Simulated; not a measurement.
Reactions of C2H8Si, SMILES `C[SiH2]C`.

Isolated molecules relaxed with PBE0-D4/def2-TZVP; ΔE leaves out vibrations. CCSD(T)/CBS is the MP2 limit (def2-TZVPP, def2-QZVPP) plus CCSD(T) − MP2 in def2-TZVPP, frozen cores. This one scheme is used for every species. DFT in def2-TZVPP. B3LYP here is the variant with VWN-RPA as its local correlation; programs differ in this. def2 core potentials past Kr. For Ga, Sn outer-core shells are correlated without core-valence functions, which leaves a few kJ/mol of doubt a bond. Scalar relativity is left out up to krypton. One conformer a species, not always the lowest.

```csv
reaction,CCSD(T)/CBS(def2) (kJ/mol)
`C[SiH2]C` + `[OH][Sn][Cl]` → `C[O][Sn][Cl]` + `C[SiH3]`,87
`C[SiH2]C` + `CO[SiH2]Cl` → `C[SiH2]O[SiH2]Cl` + `CC`,?
`C[SiH2]C` + `BN[SiH3]` → `BN([SiH3])[SiH2]C` + CH₄,-56
`C[SiH2]C` + `C[SiH](F)N[SiH](Cl)Cl` → `C[SiH2][SiH](Cl)Cl` + `CN[SiH](C)F`,?
`C[SiH2]C` + `C[SiH](S)Cl` → `C[SiH2]S[SiH](C)Cl` + CH₄,-80
`C[SiH2]C` + `[AlH2][O]P` → `C[SiH2]OP` + `[CH3][AlH2]`,52
`C[SiH2]C` + `CBN` → `CBN[SiH2]C` + CH₄,-51
`C[SiH2]C` + `BN(C)[SiH2]C` → `BN([SiH2]C)[SiH](C)C` + CH₄,?
`C[SiH2]C` + `O[SiH](S)Cl` → `CO[SiH](S)Cl` + `C[SiH3]`,100
`C[SiH2]C` + `[CH3][SnH2][GaH2]` → `C[SiH2][GaH2]` + `[CH3][SnH2][CH3]`,56
```

Problem. Fill in the missing values. (Estimate.)

Solution. Computed: `C[SiH2]C` + `CO[SiH2]Cl` → `C[SiH2]O[SiH2]Cl` + `CC`: -165.9 kJ/mol; `C[SiH2]C` + `C[SiH](F)N[SiH](Cl)Cl` → `C[SiH2][SiH](Cl)Cl` + `CN[SiH](C)F`: +156.8 kJ/mol; `C[SiH2]C` + `BN(C)[SiH2]C` → `BN([SiH2]C)[SiH](C)C` + CH₄: -138.3 kJ/mol.

Largest T1 diagnostic: 0.017, for `C[O][Sn][Cl]`.

Wall-clock times of runs on species here (4 to 21 atoms): PBE0-D4/def2-TZVPP single point (27 runs), 0.25 to 9 s each on 2 to 4 threads, plus one NVIDIA H100 GPU for 4 of the runs; CCSD(T)/def2-QZVPP single point (4 runs), 4.8 s to 6.2 min each on 2 to 4 threads. They ran on various AMD EPYC, Arm Neoverse and Intel Xeon processors (where recorded). Some hosts and some GPUs were shared with other jobs. The program was a development build.
